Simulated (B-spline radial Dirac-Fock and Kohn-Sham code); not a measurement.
**Run log: No⁷⁺**

ΔSCF core binding energies without Breit or QED terms, calculated with a radial finite-basis atomic code. Keys: rel is the Hamiltonian (dirac, or spin-free x2c and nr, where L3 and M5 stand for the whole 2p and 3d shells), method is hf or an exchange,correlation pair (spin-unpolarised, also for the hole states), nuc the nuclear model, radius_factor scales its radius, rmax is the box in bohr, h the logarithmic mesh step, order the B-spline order, points the quadrature points per cell, c_factor scales the speed of light, and damp, ndamp, maxit and tol steer the iteration. The run stops when the commutator error falls below 10·tol·max(1, Z/10), or the numerical noise floor, and the energy has settled to about 1e-8 Ha; the virial ratio is −V/T.

Input (task.json):

```json
{"items": [{"Z": 102, "q": 7, "cfg": [[1, 0, 2], [2, 0, 2], [2, 1, 6], [3, 0, 2], [3, 1, 6], [3, 2, 10], [4, 0, 2], [4, 1, 6], [4, 2, 10], [4, 3, 14], [5, 0, 2], [5, 1, 6], [5, 2, 10], [5, 3, 9], [6, 0, 2], [6, 1, 6]], "A": 259, "rrms": 5.8989, "do": "settings", "holes": ["K", "L3", "M5"],
  "settings": [{"rel": "dirac", "method": "hf", "nuc": "fermi", "radius_factor": 1.0, "rmax": 45.0, "h": 0.3, "order": 8, "points": 10, "c_factor": 1.0, "maxit": 91, "damp": 0.995, "ndamp": 100, "tol": 1e-08}]}]}
```

Command: `python xray2_run.py task.json out`

Ground-state iterations:

```
iter   energy (Ha)        error
   1   -36693.61329250  5.54e+00
   2   -36719.83785022  9.18e-01
   3   -36719.96244113  9.11e-01
   4   -36720.08540176  9.04e-01
   5   -36720.20675234  8.98e-01
   6   -36720.32651290  8.91e-01
   7   -36720.44470321  8.85e-01
   8   -36720.56134281  8.78e-01
   9   -36720.67645102  8.72e-01
  10   -36720.79004693  8.66e-01
  11   -36720.90214939  8.59e-01
  12   -36721.01277707  8.53e-01
  13   -36721.12194837  8.47e-01
  14   -36721.22968150  8.41e-01
  15   -36721.33599446  8.34e-01
  23   -36722.13746188  7.87e-01
  31   -36722.85774353  7.41e-01
  39   -36723.50469109  6.98e-01
  47   -36724.08543764  6.57e-01
  55   -36724.60645995  6.18e-01
  63   -36725.07363544  5.81e-01
  71   -36725.49229452  5.47e-01
  79   -36725.86726845  5.14e-01
  87   -36726.20293325  4.84e-01
  91   -36726.35727774  4.71e-01
```

The ground state had not converged after 91 iterations, with total energy -36726.35728 Ha, virial ratio 1.76446 and highest orbital energy -92.59 eV. ΔSCF binding energies: K (1s) 150427.2 eV, L3 (2p3/2) 22094.5 eV, M5 (3d5/2) 4911.9 eV (not all states converged, so these are not final).

Question: One setting is unsound. Which, and why?

Answer: damp is so close to 1 that the orbitals hardly move in each step. With the default settings (Dirac Hartree-Fock): The ground state converged in 10 iterations, with total energy -36728.97836 Ha, virial ratio 1.76617 and highest orbital energy -121.20 eV. ΔSCF binding energies: K (1s) 150390.5 eV, L3 (2p3/2) 22060.4 eV, M5 (3d5/2) 4882.5 eV.
